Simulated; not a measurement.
Reactions of `[NH2][In]([SH])[O][SiH3]`.

Program: an electronic-structure code. Geometries: PBE0-D4/def2-TZVP. ΔE: electronic, gas phase. CCSD(T)/CBS adds triple-zeta CCSD(T) − MP2 to the extrapolated MP2 energy (def2 sets, frozen cores). This one scheme is used for every species. Functionals use def2-TZVPP. B3LYP here is the variant with VWN-RPA as its local correlation; programs differ in this. def2 core potentials past Kr. For In outer-core shells are correlated without core-valence functions, which leaves a few kJ/mol of doubt a bond. Each species was taken in one conformer, which may not be the lowest.

```tsv
reaction	B3LYP-D4 (kcal/mol)	PBE-D4 (kcal/mol)
`[NH2][In]([SH])[O][SiH3]` + `C[NH][AlH][SH]` → `[SiH3]C[NH][AlH][SH]` + `[NH2][In]([OH])[SH]`	28.3	24.2
`[NH2][In]([SH])[O][SiH3]` + H₂S → `[NH2][In]([SH])[SH]` + `O[SiH3]`	-10.0	-11.4
`[NH2][In]([SH])[O][SiH3]` → `[NH2][In]([OH])[SH]` + `[SiH2]`	80.6	78.7
`[NH2][In]([SH])[O][SiH3]` + HCl → `[SiH3][O][In]([SH])[Cl]` + NH₃	-25.5	-24.4
`[NH2][In]([SH])[O][SiH3]` + `F[Si]Cl` → `[NH2][In]([Cl])[O][SiH3]` + `F[Si]S`	3.5	3.5
`[NH2][In]([SH])[O][SiH3]` + CH₃OH → `C[O][In]([NH2])[SH]` + `O[SiH3]`	5.8	4.7
`[NH2][In]([SH])[O][SiH3]` + `O[SiH3]` → `[SiH3][O][In]([SH])[O][SiH3]` + NH₃	-8.5	-7.0
`[NH2][In]([SH])[O][SiH3]` + H₂O → `[NH2][In]([OH])[SH]` + `O[SiH3]`	5.0	3.9
`[NH2][In]([SH])[O][SiH3]` + `OC(O)(O)O` → `OC(O)(O)O[SiH3]` + `[NH2][In]([OH])[SH]`	5.7	5.2
`[NH2][In]([SH])[O][SiH3]` + `[OH][InH2]` → `[SiH3][O][InH2]` + `[NH2][In]([OH])[SH]`	0.0	0.1
```

Question: Give the CCSD(T)/CBS values in the same order. (An estimate is asked.)

Answer: the program gave: 29.1, -9.1, 82.2, -24.2, 4.0, 6.5, -8.4, 6.3, 6.5, 0.2 kcal/mol.

Largest T1 diagnostic: 0.017, for `[OH][InH2]`.

Wall-clock times of runs on species here (2 to 13 atoms): PBE-D4/def2-TZVPP single point (22 runs), 0.2 to 10 s each on 2 to 4 threads, plus one NVIDIA H100 GPU for one of the runs; PBE0-D4/def2-TZVP vibrational analysis (17 runs), 0.8 s to 6.7 min each on 2 to 4 threads. They ran on various AMD EPYC and Arm Neoverse processors (where recorded). Some hosts and some GPUs were shared with other jobs. The program was a development build.
